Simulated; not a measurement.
Reactions of tert-butylamine, C$_{4}$H$_{11}$N.

Gas-phase electronic energies from the program, PBE0-D4/def2-TZVP geometries. CBS: MP2 limit from def2 TZ/QZ plus the TZ coupled-cluster correction, frozen cores. This one scheme is used for every species, atoms too. Functionals use def2-TZVPP. No spin–orbit coupling; open shells (•) take unrestricted orbitals. Spin–orbit coupling would lower the free atoms: a little for C. def2 core potentials past Kr. Bonds to In, Se are less sure, by a few kJ/mol each and by 10 to 20 or more in all where they break to atoms, as the def2 sets lack core-valence functions. Scalar relativity is left out up to krypton. One conformer a species, not always the lowest.

| reaction | CCSD(T)/CBS(def2) (kJ/mol) |
| --- | --- |
| tert-butylamine → 4 C• + 11 H• + N• | 6164 |
| tert-butylamine + `CS[Si]S` → `CS[Si]SC` + `CC(C)N` | ? |
| tert-butylamine + `CC[Se][SiH3]` → `CC[Se][SiH2]C` + `CC(C)N` | -34 |
| tert-butylamine + `CS[SiH2]O` → `CO[SiH2]SC` + `CC(C)N` | 67 |
| tert-butylamine + `[AlH2][SiH3]` → `[CH3][AlH][SiH3]` + `CC(C)N` | -32 |
| tert-butylamine + `[NH2][In]([F])[F]` → `CC(C)(C)[NH][In]([F])[F]` + NH₃ | -12 |
| tert-butylamine + H₂ → `CC(C)N` + CH₄ | -55 |
| tert-butylamine → `[CH2]` (triplet) + `CC(C)N` | ? |
| tert-butylamine + CH₃NH₂ → `CC(C)(N)CN` + CH₄ | -20 |
| tert-butylamine → NH₃ + isobutene | ? |

Task: Fill in the missing values. (Best estimate.)

Result: the program gave: tert-butylamine + `CS[Si]S` → `CS[Si]SC` + `CC(C)N`: +47.8 kJ/mol; tert-butylamine → `[CH2]` (triplet) + `CC(C)N`: +447.9 kJ/mol; tert-butylamine → NH₃ + isobutene: +70.8 kJ/mol.

Largest T1 diagnostic: 0.016, for `[NH2][In]([F])[F]`.

Wall-clock times of runs on species here (2 to 18 atoms): PBE0-D4/def2-TZVPP single point (19 runs), 0.05 to 22 s each on 2 to 4 threads, plus one NVIDIA H100 GPU for 4 of the runs; PBE0-D4/def2-TZVP vibrational analysis (14 runs), 0.15 s to 5.1 min each on 2 to 4 threads, plus one NVIDIA H100 GPU for one of the runs. They ran on various AMD EPYC and Arm Neoverse processors (where recorded). Some hosts and some GPUs were shared with other jobs. The program was a development build.
